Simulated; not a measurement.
Reactions of BFGaH$_{3}$O, SMILES `[BH2][Ga]([OH])[F]`.

Computed with an electronic-structure code on PBE0-D4/def2-TZVP structures; ΔE is electronic, products minus reactants. CCSD(T)/CBS is the MP2 limit (def2-TZVPP, def2-QZVPP) plus CCSD(T) − MP2 in def2-TZVPP, frozen cores. This one scheme is used for every species, atoms too. Open shells (•) are unrestricted, without spin–orbit coupling. Spin–orbit coupling would lower the free atoms: a little for B, F, O; clearly for Ga. Bonds to Ga are less sure, by a few kJ/mol each and by 10 to 20 or more in all where they break to atoms, as the def2 sets lack core-valence functions. Scalar relativity is left out up to krypton. Each species was taken in one conformer, which may not be the lowest.

(1) Order these by ΔE at CCSD(T)/CBS, lowest first. (An estimate is asked.)
A. `[BH2][Ga]([OH])[F]` + H₂S → `[OH][Ga]([F])[SH]` + BH₃
B. `[BH2][Ga]([OH])[F]` → B• + F• + Ga• + 3 H• + O•
C. `[BH2][Ga]([OH])[F]` + dimethylamine → `C[N](C)[Ga]([OH])[F]` + BH₃
D. `[BH2][Ga]([OH])[F]` + `O[SiH2][SiH3]` → `B[SiH](O)[SiH3]` + `[OH][GaH][F]`
E. `[BH2][Ga]([OH])[F]` + H₂ → `[BH2][GaH][OH]` + H–F
F. `[BH2][Ga]([OH])[F]` + H₂ → `[BH2][GaH][F]` + H₂O
G. `[BH2][Ga]([OH])[F]` + H–F → `[OH][Ga]([F])[F]` + BH₃
H. `[BH2][Ga]([OH])[F]` + `C[SiH](F)P` → `BP[SiH](C)F` + `[OH][GaH][F]`

Largest T1 diagnostic: 0.015, for `[BH2][GaH][OH]`.

## Answers

(1) A (-79.7 kJ/mol), G (-55.6 kJ/mol), H (-44.1 kJ/mol), C (-34.0 kJ/mol), D (+19.6 kJ/mol), F (+54.8 kJ/mol), E (+85.7 kJ/mol), B (+2316.0 kJ/mol).

Wall-clock times of runs on species here (2 to 13 atoms): PBE0-D4/def2-TZVPP single point (17 runs), 0.05 to 6 s each on 2 to 4 threads, plus one NVIDIA H100 GPU for one of the runs; PBE0-D4/def2-TZVP vibrational analysis (15 runs), 0.15 s to 2.9 min each on 2 to 4 threads. They ran on various AMD EPYC and Arm Neoverse processors (where recorded). Some hosts and some GPUs were shared, so the times are rough. The program was a development build.
